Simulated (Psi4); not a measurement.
Someone meant to run CAM-B3LYP/def2-SVP in Psi4 on C₂H₃O (SMILES [CH2-]C=O), charge -1, singlet, at a GFN2-xTB geometry (a gas-phase anion, which may not be bound at this level).

Here is a job for Psi4.
```
memory 2 GB

molecule mol {
-1 1
O     1.141200    0.272756   -0.378289
C     0.014000    0.309029    0.190071
H    -0.191327    1.207477    0.861678
C    -1.018797   -0.564135    0.133479
H    -1.935236   -0.392994    0.685796
H    -0.974250   -1.465896   -0.462465
}

set {
  basis def2-svp
  reference rks
  maxiter 4
}

energy('cam-b3lyp')
print_variables()
```

Output, abridged:

```
     A         57      57
   -------------------------
    Total      57      57
   -------------------------

  ==> Iterations <==

                           Total Energy        Delta E     RMS |[F,P]|

   @DF-RKS iter SAD:  -152.34691841150084   -1.52347e+02   0.00000e+00
   @DF-RKS iter   1:  -152.74347086459369   -3.96552e-01   1.30807e-02 ADIIS/DIIS
   @DF-RKS iter   2:  -152.71661201295720    2.68589e-02   1.48365e-02 ADIIS/DIIS
   @DF-RKS iter   3:  -153.01149231192582   -2.94880e-01   3.17893e-03 ADIIS/DIIS
   @DF-RKS iter   4:  -153.02518530777752   -1.36930e-02   6.15562e-04 ADIIS/DIIS

PsiException: Could not converge SCF iterations in 4 iterations.

  Failed to converge.

Traceback (most recent call last):
  File "psi4", line 375, in <module>
  File "<string>", line 28, in <module>
  File "site-packages/psi4/driver/driver.py", line 533, in energy
  File "site-packages/psi4/driver/procrouting/proc.py", line 2760, in run_scf
  File "site-packages/psi4/driver/procrouting/proc.py", line 2047, in scf_helper
  File "site-packages/psi4/driver/procrouting/scf_proc/scf_iterator.py", line 93, in scf_compute_energy
  File "site-packages/psi4/driver/procrouting/scf_proc/scf_iterator.py", line 86, in scf_compute_energy
  File "site-packages/psi4/driver/procrouting/scf_proc/scf_iterator.py", line 609, in scf_iterate

psi4.driver.p4util.exceptions.SCFConvergenceError: Could not converge SCF iterations in 4 iterations.

Printing out the relevant lines from the Psithon --> Python processed input file:
    ""","mol")
    core.IO.set_default_namespace("mol")
    core.set_global_option("BASIS", "def2-svp")
    core.set_global_option("REFERENCE", "rks")
    core.set_global_option("MAXITER", 4)
--> energy('cam-b3lyp')
    print_variables()

!-----------------------------------------------------!
!                                                     !
!  Could not converge SCF iterations in 4 iterations. !
!                                                     !
!-----------------------------------------------------!
```

### Question
Diagnose this run.

### Answer
maxiter is too small. The run doesn't converge: `Could not converge SCF iterations in 4 iterations.`. Mend: leave the default.
```diff
   reference rks
-  maxiter 4
 }
```
The mended run converges to -153.02575 Eh.
